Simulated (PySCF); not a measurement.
C4H9FSi, SMILES C1C(F)(C)C[SiH2]1. Heavy atoms are numbered as in [CH3:1][C:2]1([F:3])[CH2:4][SiH2:5][CH2:6]1. Hydrogens are named by the atom that carries them.

Coordinates come from a PBE0-D3(BJ)/def2-SVP optimisation. This is a generated structure with no PubChem entry under its InChIKey; it may be hypothetical.

Calculation: PBE/def2-TZVP run with PySCF.

ESP charges are fitted to the potential on shells at 1.4 to 2.0 van der Waals radii. Atomic charges (e), one atom of each kind:

| atom | Löwdin | IAO | meta-Löwdin | Mulliken | ESP fit |
|---|---|---|---|---|---|
| C1 (CH3) | [?] | -0.44 | -0.36 | -0.42 | -0.63 |
| C2 | -0.46 | 0.32 | 0.32 | 0.32 | 0.81 |
| F3 | [?] | -0.32 | -0.31 | -0.20 | -0.33 |
| C4 (CH2) | [?] | -0.56 | -0.46 | -0.31 | -0.64 |
| Si5 (SiH2) | 0.29 | 0.70 | 0.56 | 0.13 | 0.43 |
| H on C1 | 0.13 | 0.15 | 0.12 | 0.12 | 0.16 |
| H on C4 | [?] | 0.17 | 0.14 | 0.11 | 0.18 |
| H on Si5 | -0.03 | -0.11 | -0.09 | -0.02 | -0.09 |

Q: Complete the blanks. (Estimate from the structure and the level; the computed values follow.)

A: 
- C1 (CH3), Löwdin: -0.27
- F3, Löwdin: 0.14
- C4 (CH2), Löwdin: -0.31
- H on C4, Löwdin: 0.15

Computed Mayer and Wiberg (Löwdin basis) orders of the bonds:
| bond | Mayer | Wiberg |
|---|---|---|
| C1–C2 | 0.97 | 1.21 |
| C2–F3 | 1.07 | 1.59 |
| C2–C4 | 0.94 | 1.13 |
| C4–Si5 | 0.99 | 1.10 |
| C2–C6 | 0.94 | 1.13 |
| Si5–C6 | 0.99 | 1.10 |
